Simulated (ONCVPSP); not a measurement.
LDA (Perdew-Zunger) ONCV dataset for americium, fully relativistic all-electron reference.

* Element: americium (Am)
* Generator: ONCVPSP 4.0.1
* Type: optimised norm-conserving Vanderbilt (ONCV)
* Functional: LDA (Perdew-Zunger)
* Relativity: fully relativistic
* Frozen core: [Xe] 4f14 5d10 5f7
* Valence charge: 10
* Reference configuration: 6s2 6p6 7s2
* Partial waves: 6s+7s: rc 2.40 bohr, ncon 4, nbas 7, qcut 6.4 1/bohr, 2 projectors; 6p: rc 2.90 bohr, ncon 3, nbas 7, qcut 5.2 1/bohr, 1 projector; d scattering state at 0.27 Ha: rc 2.40 bohr, ncon 3, nbas 7, qcut 5 1/bohr, 2 projectors, debl 3.2 Ha
* Local potential: polynomial inside 1.95 bohr (lpopt 2, dvloc0 1 Ha)
* Core correction: none

Open shells are filled in proportion to 2j + 1.

In the d channel the program set the typed energies aside and used 0.050, 3.250 Ha (j = l + 1/2; the other j can differ).

All-electron outer shells of the reference configuration (LDA (Perdew-Zunger), scalar-relativistic, ld1.x):

```tsv
shell	level (eV)	outermost node (bohr)	outermost maximum (bohr)
6p	-23.03	0.83	1.52
7s	-4.07	1.66	3.39
5f	-2.68	0.41	0.96
```

Calculated quality:

```json
{"Cutoffs needed": "12 Ha and 14 Ha (the cutoffs (Ha) at which the residual kinetic energy of the hardest occupied pseudo-wave falls to 1 and 0.1 mHa per electron)", "Ghost test": "no bound ghost flagged; no localised positive-energy state flagged", "Largest excitation error": "+40 meV (all-electron minus pseudo) for 6s2 6p6 6d1 7s0, out of 4 test configurations"}
```

Generation and tests took about 11 s on one core of a shared server CPU.
